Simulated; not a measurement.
**Abstraction of Cl: GeH2(CH3)Cl + C2H3Sn → GeH2(CH3) + C2H3ClSn**

Gas-phase species: GeH2(CH3)Cl, singlet; C2H3Sn `C#[C][SnH2]`, doublet; GeH2(CH3), doublet; C2H3ClSn `C#[C][SnH2][Cl]`, singlet. A radical takes Cl: the energy is the difference in strength between the Ge–Cl bond broken and the Sn–Cl bond made.

Shapes, held fixed at every level: PBE0-D4/def2-TZVP. Programs: an electronic-structure code. Electronic energies: no zero-point or thermal term.

```
                level                    kind  ΔE (kJ/mol)  less CCSD(T)/def2-TZVPP
       MP2/def2-TZVPP     perturbation theory        +30.9                     -5.9
          HF/def2-SVP            Hartree–Fock        +31.0                     -5.8
  BHLYP-D4/def2-TZVPP           global hybrid        +34.8                     -2.0
r2SCAN0-D4/def2-TZVPP           global hybrid        +36.7                     -0.1
   wB97M-V/def2-TZVPP  range-separated hybrid        +35.3                     -1.5
    B2PLYP/def2-TZVPP           double hybrid        +36.1                     -0.7
     CCSD(T)/def2-SVP   coupled cluster or CI        +33.7                     -3.1
   CCSD(T)/def2-TZVPP   coupled cluster or CI        +36.8                      0.0
```

The highest level, CCSD(T)/def2-TZVPP, gives ΔE = +36.8 kJ/mol; the levels span +30.9 to +36.8. The column of differences is taken from that level and isn't an error. No measured value is set beside it here. Spin contamination: C2H3Sn (⟨S²⟩ up to 0.79). Open shells run unrestricted. For atoms past krypton def2 sets carry core potentials with scalar relativity. Relativity is left out for Ge. Outer-core shells of Ge, Sn are correlated, in sets that cover them unevenly.

Run times: 27 timed runs behind this (inputs of 6 to 8 atoms) needed 2.6 s to 2.2 min of wall time each (median 7 s), on 2 threads (processor not recorded), plus one NVIDIA H100 GPU for one of the runs. Among them: BHLYP-D4/def2-TZVPP single point (4 runs), 2.6 to 6.5 s each on 2 threads; PBE0-D4/def2-TZVP vibrational analysis (3 runs), 59 s to 1.7 min each on 2 threads. Each time covers all that its run computed. Some GPUs were shared, so the times are rough. The program was a development build.
